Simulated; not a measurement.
Stepwise reaction of tetramethyltin with hydrogen chloride, as a gas-phase model of exchange steps in deposition or etching. ΔE in kJ/mol.

Calculated with an electronic-structure code (gas phase, PBE0-D4/def2-TZVP geometries, no zero-point term in ΔE). CCSD(T)/CBS is the MP2 limit (def2-TZVPP, def2-QZVPP) plus CCSD(T) − MP2 in def2-TZVPP, frozen cores. This one scheme is used for every species. Functionals use def2-TZVPP. B3LYP here is the variant with VWN-RPA as its local correlation; programs differ in this. def2 core potentials past Kr. For Sn outer-core shells are correlated without core-valence functions, which leaves a few kJ/mol of doubt a bond.

| step | reaction | PBE-D4 | B3LYP-D4 | ωB97M-V | CCSD(T)/CBS |
| --- | --- | --- | --- | --- | --- |
| 1 | `[CH3][Sn]([CH3])([CH3])[CH3]` + HCl → `[CH3][Sn]([CH3])([CH3])[Cl]` + CH₄ | -138.0 | -144.9 | -139.8 | -135.9 |
| 2 | `[CH3][Sn]([CH3])([CH3])[Cl]` + HCl → `[CH3][Sn]([CH3])([Cl])[Cl]` + CH₄ | -121.4 | -127.0 | -121.5 | -117.8 |
| 3 | `[CH3][Sn]([CH3])([Cl])[Cl]` + HCl → `[CH3][Sn]([Cl])([Cl])[Cl]` + CH₄ | -99.7 | -104.5 | -99.4 | -96.0 |
| 4 | `[CH3][Sn]([Cl])([Cl])[Cl]` + HCl → `[Cl][Sn]([Cl])([Cl])[Cl]` + CH₄ | -76.6 | -81.0 | -77.2 | -73.8 |

**Question.** By hand: ΔE of the 4 steps together at CCSD(T)/CBS.

**Answer.** (-135.9) + (-117.8) + (-96.0) + (-73.8) = -423.5 kJ/mol, or -105.9 kJ/mol a step.

In ΔE each step is higher than the one before. All are downhill at CCSD(T)/CBS. PBE-D4 differs from CCSD(T)/CBS by -3.7 to -2.1 kJ/mol a step. Isolated molecules leave out the surface, adducts and barriers. Largest T1 diagnostic: 0.011.

Wall-clock times of runs on species here (2 to 17 atoms): PBE-D4/def2-TZVPP single point (7 runs), 0.25 to 11 s each on 2 to 4 threads, plus one NVIDIA H100 GPU for 3 of the runs; PBE0-D4/def2-TZVP vibrational analysis (5 runs), 1.5 s to 2.9 min each on 2 to 4 threads, plus one NVIDIA H100 GPU for 2 of the runs. They ran on various AMD EPYC, Arm Neoverse and Intel Xeon processors (where recorded). Some hosts and some GPUs were shared, so the times are rough. The program was a development build.
